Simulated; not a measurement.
Species: Th73+. Configuration: [Ne] 3s2 3p5.

Method: scalar-relativistic Kohn-Sham, MS2 meta-GGA, spin-polarised, spherical densities, finite nucleus; open shells are filled with parallel spins first (spin-orbit coupling, left out, can overturn this in heavy ions); meta-GGA in the generalised Kohn-Sham scheme; Fermi nuclear charge, rms radius 5.7848 fm; computed with a radial shooting solver on a logarithmic mesh with Libxc functionals.

Energy parts (eV):
| part | energy |
|---|---|
| total | -540629.30 |
| kinetic | 654599.30 |
| electron-nucleus | -1237359.06 |
| Hartree | 48162.93 |
| exchange-correlation | -6032.46 |

Orbitals (lengths in bohr, moments of r in powers of bohr):
orbital  occ.  eigenvalue (eV)       <r^4>      <r>
1s up       1        -116357.0   2.198e-07  0.01410
1s down     1        -116352.0   2.198e-07  0.01410
2s up       1        -26600.49  0.00002911  0.05870
2s down     1        -26598.73  0.00002909  0.05870
2p up       3        -23293.74  0.00002554  0.05425
2p down     3        -23289.33  0.00002553  0.05425
3s up       1        -10528.85   0.0008197   0.1438
3s down     1        -10512.93   0.0008213   0.1438
3p up       3        -9570.824   0.0008918   0.1447
3p down     2        -9555.483   0.0008937   0.1448

The highest occupied level is 3p down at -9555.5 eV. Spin moment in Bohr magnetons: 1. The spin density at the nucleus is 145.6 e/bohr^3 (1s -88.6, 2s 103.6, 3s 130.5). Summed over all electrons, <r^2> = 0.1987 bohr^2, which gives a Langevin (diamagnetic) susceptibility term of -0.157 x 10^-6 cm^3/mol.

Time and hardware: the run behind this needed 0.09 s of wall time on one thread (processor not recorded).
